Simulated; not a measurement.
Harmonic frequencies (cm⁻¹) at PBE0-D4/def2-TZVP from the program: 80, 102, 153, 234, 255, 367, 406, 479, 523, 547, 622, 713, 778, 782, 968, 1024, 1090, 1136, 1251, 1368, 1408, 1475, 1481, 1635, 1659, 1900, 1932, 3010, 3055, 3135, 3182, 3575, 3694.

Each molecule was computed in one conformer, which needn't be the lowest.

**Question.** Which molecule is it?
A. `N/C=C/[CH2][AlH2]`
B. `CCC(C)S`
C. `C/C=[C](\N)[AlH2]`
D. `C=[N][AlH][CH2]C`

**Answer.** C.

Wall times of runs on species here: PBE0-D4/def2-TZVP vibrational analysis (4 runs), 2.7 to 4.3 min each. They ran on 4 threads of Arm Neoverse V1 or Intel Xeon (where recorded). Some shared hosts; development build.
